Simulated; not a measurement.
Reactions of BClH6O2Si2, SMILES `[SiH3]OB(Cl)O[SiH3]`.

Calculated with an electronic-structure code (gas phase, PBE0-D4/def2-TZVP geometries, no zero-point term in ΔE). CBS: MP2 limit from def2 TZ/QZ plus the TZ coupled-cluster correction, frozen cores. This one scheme is used for every species, atoms too. For atomizations the MP2-based limit and the directly extrapolated one differ by several kJ/mol either way, and by 10 to 25 for some Ge, Se and Sn compounds, so smaller differences from it don't rank the levels. Functionals use def2-TZVPP. Open shells (•) are unrestricted, without spin–orbit coupling. Spin–orbit coupling would lower the free atoms: a little for B, Cl, O, Si. Bonds to Br, Sc are less sure, by a few kJ/mol each and by 10 to 20 or more in all where they break to atoms, as the def2 sets lack core-valence functions. Scalar relativity is left out up to krypton. One conformer a species, not always the lowest.

```json
{"reaction": "`[SiH3]OB(Cl)O[SiH3]` + `NB(O)F` → `OB(F)N[SiH3]` + `OB(Cl)O[SiH3]`", "r2SCAN-D4 (kcal/mol)": "8.1", "CCSD/CBS(def2) (kcal/mol)": "8.3", "CCSD(T)/CBS(def2) (kcal/mol)": "8.2"}
{"reaction": "`[SiH3]OB(Cl)O[SiH3]` + `[CH3][Al]([OH])[OH]` → `[CH3][Al]([OH])[O][SiH3]` + `OB(Cl)O[SiH3]`", "r2SCAN-D4 (kcal/mol)": "-5.6", "CCSD/CBS(def2) (kcal/mol)": "-5.5", "CCSD(T)/CBS(def2) (kcal/mol)": "-5.1"}
{"reaction": "`[SiH3]OB(Cl)O[SiH3]` → B• + Cl• + 6 H• + 2 O• + 2 Si•", "r2SCAN-D4 (kcal/mol)": "1065.5", "CCSD/CBS(def2) (kcal/mol)": "1049.8", "CCSD(T)/CBS(def2) (kcal/mol)": "1063.3"}
{"reaction": "`[SiH3]OB(Cl)O[SiH3]` + `[OH][Sc]([Cl])[Cl]` → `[SiH3][O][Sc]([Cl])[Cl]` + `OB(Cl)O[SiH3]`", "r2SCAN-D4 (kcal/mol)": "-4.6", "CCSD/CBS(def2) (kcal/mol)": "-5.1", "CCSD(T)/CBS(def2) (kcal/mol)": "-4.9"}
{"reaction": "`[SiH3]OB(Cl)O[SiH3]` + HBr → `[SiH3]OB(Cl)Br` + silanol", "r2SCAN-D4 (kcal/mol)": "14.8", "CCSD/CBS(def2) (kcal/mol)": "14.9", "CCSD(T)/CBS(def2) (kcal/mol)": "14.3"}
{"reaction": "`[SiH3]OB(Cl)O[SiH3]` + `BC[SiH2]S` → `BC[SiH2]S[SiH3]` + `OB(Cl)O[SiH3]`", "r2SCAN-D4 (kcal/mol)": "5.1", "CCSD/CBS(def2) (kcal/mol)": "7.4", "CCSD(T)/CBS(def2) (kcal/mol)": "6.3"}
{"reaction": "`[SiH3]OB(Cl)O[SiH3]` + H₂ → `[SiH3]OBO[SiH3]` + HCl", "r2SCAN-D4 (kcal/mol)": "17.8", "CCSD/CBS(def2) (kcal/mol)": "14.5", "CCSD(T)/CBS(def2) (kcal/mol)": "15.7"}
{"reaction": "`[SiH3]OB(Cl)O[SiH3]` + H₂ → `[SiH3]OBCl` + silanol", "r2SCAN-D4 (kcal/mol)": "27.7", "CCSD/CBS(def2) (kcal/mol)": "25.6", "CCSD(T)/CBS(def2) (kcal/mol)": "26.3"}
{"reaction": "`[SiH3]OB(Cl)O[SiH3]` + `O[Si](O)(F)Cl` → `O[Si](F)(Cl)O[SiH3]` + `OB(Cl)O[SiH3]`", "r2SCAN-D4 (kcal/mol)": "-3.1", "CCSD/CBS(def2) (kcal/mol)": "-3.7", "CCSD(T)/CBS(def2) (kcal/mol)": "-3.3"}
{"reaction": "`[SiH3]OB(Cl)O[SiH3]` + `OB(S)O[SiH3]` → `[SiH3]OB(S)O[SiH3]` + `OB(Cl)O[SiH3]`", "r2SCAN-D4 (kcal/mol)": "0.8", "CCSD/CBS(def2) (kcal/mol)": "0.3", "CCSD(T)/CBS(def2) (kcal/mol)": "0.6"}
```

Largest T1 diagnostic: 0.015, for `[OH][Sc]([Cl])[Cl]`.

Wall times of runs on species here (2 to 14 atoms): PBE0-D4/def2-TZVPP single point (21 runs), 0.05 to 6 s each on 2 to 4 threads, plus one NVIDIA H100 GPU for 2 of the runs; r2SCAN-D4/def2-TZVPP single point (21 runs), 0.2 to 8.5 s each on 2 to 4 threads, plus one NVIDIA H100 GPU for 2 of the runs; PBE0-D4/def2-TZVP relaxation (21 runs), 0.15 s to 1.8 min each on 2 to 4 threads, plus one NVIDIA H100 GPU for 3 of the runs; CCSD(T)/def2-TZVPP single point (21 runs), 0.1 s to 17 min each on 2 to 4 threads, plus one NVIDIA H100 GPU for 4 of the runs; PBE0-D4/def2-TZVP vibrational analysis (17 runs), 0.15 s to 5 min each on 2 to 4 threads. They ran on various AMD EPYC, Arm Neoverse and Intel Xeon processors (where recorded). Some hosts and some GPUs were shared with other jobs. The program was a development build.
